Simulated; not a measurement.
The numbers below are computed, except where a source is named.
Fr3+, configuration [Hg] 6p4. Code: a radial shooting solver on a logarithmic mesh with Libxc functionals. Model: scalar-relativistic Kohn-Sham, BLYP, spin-polarised, spherical densities, finite nucleus; open shells are filled with parallel spins first (spin-orbit coupling, left out, can overturn this in heavy ions); Fermi nuclear charge, rms radius 5.6951 fm.

Normalised radial functions P(r) = r R(r), r in bohr:

```
   r/bohr * 6p up (the largest magnitude, 0.811, reaches the edge; | marks zero)
0.0006732                             *
0.0009051                             *
 0.001217                             *
 0.001636                             *
   0.0022                             *
 0.002957                             *
 0.003976                             *
 0.005345                             |*
 0.007187                             |*
 0.009662                             | *
  0.01299                             |  *
  0.01747                             |  *
  0.02348                             |   *
  0.03182                             |    *
  0.04279                             |   *
  0.05753                             |*
  0.07734                          *  |
    0.104                       *     |
   0.1398                       *     |
    0.188                             |*
   0.2527                             |       *
   0.3398                             |       *
   0.4568                          *  |
   0.6142                *            |
   0.8257                   *         |
    1.119                             |      *
    1.505                             |                      *
    2.023                             |                          *
     2.72                             |                 *
    3.656                             |       *
    4.916                             | *
    6.609                             *
```

6p up: eigenvalue -37.292 eV, 4 radial nodes at r = 0.0641, 0.183, 0.427, 1.00 bohr, <r> = 2.07 bohr, 90 % of the charge inside 2.97 bohr.

Time and hardware: the run behind this needed 0.39 s on one thread (processor not recorded).
